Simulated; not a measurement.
Reactions of GeH₁₀Si₃ (`[SiH3][SiH2][GeH2][SiH3]`).

Isolated molecules relaxed with PBE0-D4/def2-TZVP; ΔE leaves out vibrations. CCSD(T)/CBS is the MP2 limit (def2-TZVPP, def2-QZVPP) plus CCSD(T) − MP2 in def2-TZVPP, frozen cores. This one scheme is used for every species. DFT in def2-TZVPP. No spin–orbit coupling; open shells (•) take unrestricted orbitals. For Ge outer-core shells are correlated without core-valence functions, which leaves a few kJ/mol of doubt a bond. Scalar relativity is left out up to krypton. Each species was taken in one conformer, which may not be the lowest.

```
                                                                                                     reaction  CCSD(T)/CBS(def2) (eV)
                        `[SiH3][SiH2][GeH2][SiH3]` + `[SiH3][GeH3]` → `[SiH3][GeH2][SiH2][SiH2][GeH3]` + SiH₄                       ?
`[SiH3][SiH2][GeH2][SiH3]` + `[SiH3][SiH2][NH][GeH3]` → `[SiH3][SiH2][GeH2][SiH2][SiH3]` + `[SiH3][NH][GeH3]`                   -0.13
                                `[SiH3][SiH2][GeH2][SiH3]` + `C#CNC` → `C#CN(C)[SiH3]` + `[SiH3][SiH2][GeH3]`                   -0.26
                                `[SiH3][SiH2][GeH2][SiH3]` + `NC(N)O` → `NC(O)N[SiH3]` + `[SiH3][SiH2][GeH3]`                   -0.22
                                    `[SiH3][SiH2][GeH2][SiH3]` + `OBCl` → `[SiH3][SiH2]OBCl` + `[SiH3][GeH3]`                   -0.45
                                          `[SiH3][SiH2][GeH2][SiH3]` + BH₃ → `[BH2][GeH2][SiH2][SiH3]` + SiH₄                    0.21
            `[SiH3][SiH2][GeH2][SiH3]` + `[SiH3][SiH2][GeH3]` → `[SiH3][SiH2][GeH2][GeH2][SiH2][SiH3]` + SiH₄                       ?
                                        `[SiH3][SiH2][GeH2][SiH3]` + `C#CO` → `C#C[O][GeH2][SiH3]` + disilane                   -0.08
                                               `[SiH3][SiH2][GeH2][SiH3]` → `[SiH2][GeH2][SiH3]`• + `[SiH3]`•                       ?
                  `[SiH3][SiH2][GeH2][SiH3]` + `O=C[SiH](O)Cl` → `O=C[SiH](Cl)O[SiH3]` + `[SiH3][SiH2][GeH3]`                   -0.82
```

(1) Fill in the missing values. (Best estimate.)

Largest T1 diagnostic: 0.015, for `[SiH3]`•.

Results:

(1) The calculation gave: `[SiH3][SiH2][GeH2][SiH3]` + `[SiH3][GeH3]` → `[SiH3][GeH2][SiH2][SiH2][GeH3]` + SiH₄: -0.11 eV; `[SiH3][SiH2][GeH2][SiH3]` + `[SiH3][SiH2][GeH3]` → `[SiH3][SiH2][GeH2][GeH2][SiH2][SiH3]` + SiH₄: -0.28 eV; `[SiH3][SiH2][GeH2][SiH3]` → `[SiH2][GeH2][SiH3]`• + `[SiH3]`•: +3.44 eV.

Wall-clock times of runs on species here (4 to 20 atoms): PBE0-D4/def2-TZVPP single point (24 runs), 0.45 to 6.5 s each on 2 to 6 threads, plus one NVIDIA H100 GPU for 3 of the runs; CCSD(T)/def2-QZVPP single point (5 runs), 4.6 s to 4.8 min each on 2 to 4 threads; PBE0-D4/def2-TZVP relaxation (24 runs), 2 s to 2.5 min each on 2 to 6 threads, plus one NVIDIA H100 GPU for 3 of the runs; PBE0-D4/def2-TZVP vibrational analysis (19 runs), 3.5 s to 5 min each on 2 to 4 threads. They ran on various AMD EPYC, Arm Neoverse and Intel Xeon processors (where recorded). Some hosts and some GPUs were shared, so the times are rough. The program was a development build.
